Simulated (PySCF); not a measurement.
Ranking problems on computed properties.

Each SMILES stands for a single optimised conformer of the isolated species (atoms past krypton carry core potentials, spin–orbit coupling is left out); the electronic structure was computed with PySCF and density fitting.

The conformers computed, where there is a choice (atom-mapped SMILES and torsion angles):
- `[CH:1]#[C:2][C:3](=[CH2:4])[C:5](=[CH2:6])[CH2:7][C:8]([NH2:9])=[O:10]`: C2–C3–C5–C6 142°, C3–C5–C7–C8 -71°, C5–C7–C8–N9 82°, H–N9–C8–C7 -3°, H–N9–C8–C7 -175°
- `[OH:1][c:2]1[cH:3][cH:4][c:5]([Br:6])[cH:7][cH:8]1`: H–O1–C2–C3 180°
- `[CH3:1][C:2]([CH3:3])([CH3:4])[S:5]([CH3:6])(=[O:7])=[O:8]`: C1–C2–S5–C6 180°
- `[CH3:1][CH2:2][P:3]1[CH2:4][CH2:5]1`: C1–C2–P3–C4 -94°

(1) Rank by HOMO–LUMO gap, highest first (wB97X-D/def2-SVPD at PBE0-D3(BJ)/def2-SVP geometries).
A. `[H][Sn]([H])([CH3])[N]=C=O`
B. `C[S][Cu]<-[C-]#[O+]`
C. `[H]B([H])([H])<-[C-]#[N+]C`
D. `C#CC(=C)C(=C)CC(N)=O`
E. `Oc1ccc(Br)cc1`
F. `N#[N]->[Cu+]<-[N]#N`
G. `C=[CH][Re](=[O])(=[O])=[O]`

(2) Give the two extremes of that set in kcal/mol.

(3) Rank by HOMO energy, highest first (wB97X-D/def2-SVPD at PBE0-D3(BJ)/def2-SVP geometries).
A. `CC(C)(C)[O][Cu]<-[C-]#[O+]`
B. `O->B(Cl)(Cl)Cl`
C. `C#CC(=C)C(=C)CC(N)=O`
D. `C=[CH][Re](=[O])(=[O])=[O]`
E. `[H]B([H])([H])<-[C-]#[N+]C`

(4) Rank by lowest singlet excitation, highest first (TDDFT wB97X-D/def2-SVPD at PBE0-D3(BJ)/def2-SVP geometries).
A. `[H]B([H])([H])<-[C-]#[N+]C`
B. `C#CC(=C)C(=C)CC(N)=O`
C. `O->B(Cl)(Cl)Cl`
D. `CC(C)(C)S(C)(=O)=O`
E. `OC1=CC=C(Br)C=C1`
F. `C[S][Cu]<-[C-]#[O+]`
G. `C=[CH][Re](=[O])(=[O])=[O]`
H. `[H][Sn]([H])([CH3])[N]=C=O`

(5) Rank by dipole moment, highest first (wB97X-D/def2-SVPD at PBE0-D3(BJ)/def2-SVP geometries).
A. `C#CC(=C)C(=C)CC(N)=O`
B. `C[S][Cu]<-[C-]#[O+]`
C. `Oc1ccc(Br)cc1`
D. `CCP1CC1`
E. `O=S(C(C)(C)C)(C)=O`

(6) Give the two extremes of that set in atomic units.

(7) Rank by smallest rotational constant, highest first (PBE0-D3(BJ)/def2-SVP).
A. `C#CC(=C)C(=C)CC(N)=O`
B. `c1cc(O)ccc1Br`
C. `CC(C)(C)S(C)(=O)=O`
D. `[H]B([H])([H])<-[C-]#[N+]C`
E. `CCP1CC1`

(8) Rank by static isotropic polarisability, highest first (wB97X-D/def2-SVPD at PBE0-D3(BJ)/def2-SVP geometries).
A. `CC(C)(C)S(C)(=O)=O`
B. `CCP1CC1`
C. `[H]B([H])([H])<-[C-]#[N+]C`
D. `O->B(Cl)(Cl)Cl`
E. `C#CC(=C)C(=C)CC(N)=O`
F. `C=[CH][Re](=[O])(=[O])=[O]`
G. `Oc1ccc(Br)cc1`

(9) By how much do the two ends of that ranking differ?

## Answers

(1) C (11.48 eV), A (11.24 eV), F (10.97 eV), G (9.40 eV), E (9.30 eV), D (8.86 eV), B (6.83 eV).

(2) `C[S][Cu]<-[C-]#[O+]`: 158 kcal/mol; `[H]B([H])([H])<-[C-]#[N+]C`: 265 kcal/mol.

(3) A (-8.36 eV), C (-8.78 eV), E (-9.95 eV), B (-10.34 eV), D (-11.04 eV).

(4) D (7.86 eV), C (7.21 eV), H (7.01 eV), A (6.41 eV), B (5.10 eV), E (4.96 eV), G (4.51 eV), F (2.93 eV).

(5) E (4.81 D), B (4.36 D), A (3.89 D), C (2.36 D), D (1.34 D).

(6) `CCP1CC1`: 0.53 au; `CC(C)(C)S(C)(=O)=O`: 1.89 au.

(7) D (3.495 GHz), E (2.414 GHz), C (1.522 GHz), A (0.845 GHz), B (0.572 GHz).

(8) E (106.6 au), G (95.6 au), A (87.4 au), B (73.5 au), F (71.3 au), D (62.6 au), C (54.6 au).

(9) By 52.0 au, between `C#CC(=C)C(=C)CC(N)=O` and `[H]B([H])([H])<-[C-]#[N+]C`.

Wall time of the runs: TDDFT wB97X-D/def2-SVPD (11 runs, 5 to 20 atoms), 21 s to 6.8 min each; PBE0-D3(BJ)/def2-SVP geometry optimisation (5 runs, 10 to 20 atoms), 8.2 to 87 s each. They ran on one thread of various AMD EPYC, Arm Neoverse and Intel Xeon processors (where recorded). The times give a sense of scale, and aren't a controlled comparison. Some hosts were shared, so the times are rough.
